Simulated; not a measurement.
Reaction (formal hydrolysis of the Si–S bond): `CO[SiH](O)S` + H₂O → `CO[SiH](O)O` + H₂S

Calculated with an electronic-structure code (gas phase, PBE0-D4/def2-TZVP geometries, no zero-point term in ΔE). CCSD(T)/CBS adds triple-zeta CCSD(T) − MP2 to the extrapolated MP2 energy (def2 sets, frozen cores). This one scheme is used for every species. Each species was taken in one conformer, which may not be the lowest.

| species | CCSD(T)/CBS(def2) energy (Eh) |
| --- | --- |
| `CO[SiH](O)S` | -878.98459 |
| H₂O | -76.37941 |
| `CO[SiH](O)O` | -556.41063 |
| H₂S | -398.97279 |

**Question.** Work out ΔE.

**Answer.** ΔE = (-556.41063) + (-398.97279) − (-878.98459) − (-76.37941) = -0.01942 Eh = -0.53 eV.

Largest T1 diagnostic among the species: 0.011.

In def2-TZVPP, CCSD(T) changes the Hartree–Fock value by +0.17 eV (the triples alone add +0.03 eV) and MP2 changes it by +0.21 eV. The D4 term adds +0.06 eV with B3LYP and +0.04 eV with PBE0; it sums over pairs of atoms, weighted by their polarisabilities, and B3LYP, whose exchange is more repulsive, gets the larger term.

B3LYP here is the variant with VWN-RPA as its local correlation; programs differ in this.

Wall-clock times of runs on species here (3 to 11 atoms): PBE0-D4/def2-TZVPP single point (4 runs), 0.2 to 4.1 s each; CCSD(T)/def2-TZVPP single point (4 runs), 0.3 s to 3.3 min each. They ran on 2 to 4 threads of Arm Neoverse V1 (where recorded). Some hosts were shared with other jobs. The program was a development build.
